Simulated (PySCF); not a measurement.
Geometry:
| atom | x (Å) | y (Å) | z (Å) |
| --- | --- | --- | --- |
| Hf1 | -0.549 | 0.036 | -1.525 |
| C2 | 0.304 | -0.262 | 0.787 |
| C3 | 1.054 | -1.498 | 1.095 |
| O4 | 0.577 | -2.461 | 1.631 |
| O5 | 2.329 | -1.419 | 0.697 |
| C6 | -1.108 | -0.138 | 0.915 |
| C7 | -1.460 | 1.169 | 0.527 |
| C8 | -0.270 | 1.862 | 0.168 |
| C9 | 0.821 | 0.983 | 0.337 |
| H10 | 2.746 | -2.267 | 0.914 |
| H11 | -1.773 | -0.939 | 1.233 |
| H12 | -2.469 | 1.576 | 0.486 |
| H13 | -0.215 | 2.890 | -0.192 |
| H14 | 1.870 | 1.197 | 0.139 |
| Cl15 | 1.366 | 0.464 | -2.822 |
| Cl16 | -2.349 | 1.085 | -2.618 |
| Cl17 | -0.903 | -2.279 | -1.712 |

Computational details: geometry: PBE0-D3(BJ)/def2-SVP, shieldings: GIAO B3LYP/pcSseg-1 (def2-TZVP on Hf), in PySCF 2.14 (one computed conformer, rapidly exchanging positions averaged, no solvent model, scalar relativity only through the core potential).

Scale: TMS for 13C and 1H; 17O against H2O; 35Cl vs HCl (reference shieldings calculated alike).

| atoms | nucleus | count | δ (ppm) |
| --- | --- | --- | --- |
| O5 | 17O | 1 | 208.9 |
| Cl15/Cl16/Cl17 | 35Cl | 3 | ? |
| C7/C8 | 13C | 2 | 122.4 |
| H10 | 1H | 1 | 5.93 |
| C3 | 13C | 1 | 165.1 |
| H11/H14 | 1H | 2 | 7.19 |
| O4 | 17O | 1 | ? |
| C6/C9 | 13C | 2 | 124.3 |
| C2 | 13C | 1 | ? |
| H12/H13 | 1H | 2 | 6.55 |

**Question.** Complete the table.

**Answer.** 
- C2: 122.1 ppm, carbon bonded to 3 C, Hf
- O4: 428.7 ppm, oxygen bonded to C
- Cl15/Cl16/Cl17: 409 ppm, chlorine bonded to Hf

Hf is described by an effective core potential, so it has no shielding of its own here; spin–orbit effects on the atoms bonded to it, which can be large, are absent, and the values of these neighbours are rough. Exchangeable OH/NH protons stand at their gas-phase positions; hydrogen bonding in a real sample shifts them, mostly to higher δ. Shifts are as computed, not scaled to solution data. Of 1309 compounds with measured shifts, 239 miss one by over three times the rms of a fit or turn the order of signals round; such compounds aren't used in these exercises. The averaged Cl atoms aren't alike in the static structure (σ from 502 to 537 ppm); the average presumes fast exchange among these sites. Unscaled 17O shifts of doubly bonded oxygen tend to come out too high, by tens of ppm or more. Experimental scales use liquid or dissolved standards, which lie at an offset from isolated H2O (liquid H2O: subtract about 36 ppm).

Timing: the B3LYP/pcSseg-1 Hf:def2-TZVP NMR shielding run behind this (17 atoms in its input) took 3.2 min of wall time on one thread of Intel Xeon at 2.5 GHz, with a peak memory of 1.5 GiB. The host was shared, so the time is rough.
